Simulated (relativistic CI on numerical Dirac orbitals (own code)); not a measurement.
Rn: sensitivity of the levels to the model

Base calculation: Dirac-Coulomb-Breit CI, orbitals from a KLI potential per configuration, model QED, valence Slater integrals scaled by 0.85, P86 correlation energy added to each configuration.

Configurations in the expansion (outside the closed core [Xe] 4f14 5d10 6s2): 6p6, 6p5 7s, 6p5 7p, 6p5 6d, 6p5 8s, 6p5 8p, 6p5 7d, 6p5 9s, 6p5 5f, 6p5 9p, 6p5 8d, 6p5 6f, 6p5 5g, 6p5 9d. Double excitations out of closed p, d and f shells are left out; levels of such configurations are missing from the list, as are those of other unlisted configurations, and high levels can miss mixing partners.

The lowest level and the first level of each name with at least 55 % of one term (blank where a level has no safe partner in the second run):

```tsv
Level	Base (cm⁻¹)	Shift (cm⁻¹)
6p6 1S_0	0.0	0.0
6p5 7s 3P°_2	55502.5	-5060.6
6p5 7s 1P°_1	57097.9	-5066.0
6p5 7p 3S_1	66260.2	-6096.9
6p5 7p 3D_3	67664.6	-6093.5
6p5 7p 1P_1	68047.2	-6094.7
6p5 7p 3P_2	68418.4	-6093.5
6p5 6d 3P°_0	69068.2	-5918.0
6p5 7p 1S_0	69265.8	-6120.5
6p5 6d 3P°_1	69859.8	-5921.6
6p5 6d 3F°_4	70380.2	-5895.6
6p5 6d 3F°_3	71310.7	-5879.3
6p5 6d 3D°_3	71956.5	-5885.2
6p5 8s 3P°_2	73779.4	-6760.1
6p5 8s 1P°_1	74308.9	-6661.8
6p5 8p 3S_1	77187.1	-7382.1
6p5 7d 3P°_0	77615.7	-7055.6
6p5 8p 3D_3	77634.2	-7384.6
6p5 8p 1P_1	77770.3	-7384.2
6p5 8p 3P_2	77896.3	-7384.2
6p5 7d 3P°_1	77925.6	-7081.4
6p5 7d 3F°_4	78099.2	-7089.0
```

Correlation outside the listed configurations is missing or only estimated: errors of thousands of cm⁻¹ between configurations and terms are usual at this charge. Rates and lifetimes follow the computed energies and can be off by large factors. The fine structure of a lone outer electron comes out too small, for d and f at times inverted, and misplaced configurations move strength between like terms. 9 of the 10 excited levels that our extract of the measured tables holds in this range could be paired (the sources list more); they are missed by 535 cm⁻¹ on average and 1162 at most, and levels without a partner can miss by more.

Q: One thing was changed in a second run, which moved the levels as shown. Which?
A. self-excluded LDA correlation estimate
B. configuration mixing switched off
C. Breit term removed
D. no correlation estimate
E. QED terms removed

A: D. No correlation estimate. A correlation estimate moves all levels of a configuration together before mixing; mixed levels move by a weighted share.

LS names give the leading component of a level, which can be under half, so a name can repeat, a term be missing and a line seem to break the LS rules.

Run times: two timed runs behind this took 1.9 s of wall time each, on one thread of Intel Xeon 6975P-C (Granite Rapids). The hosts were shared, so the times are rough.
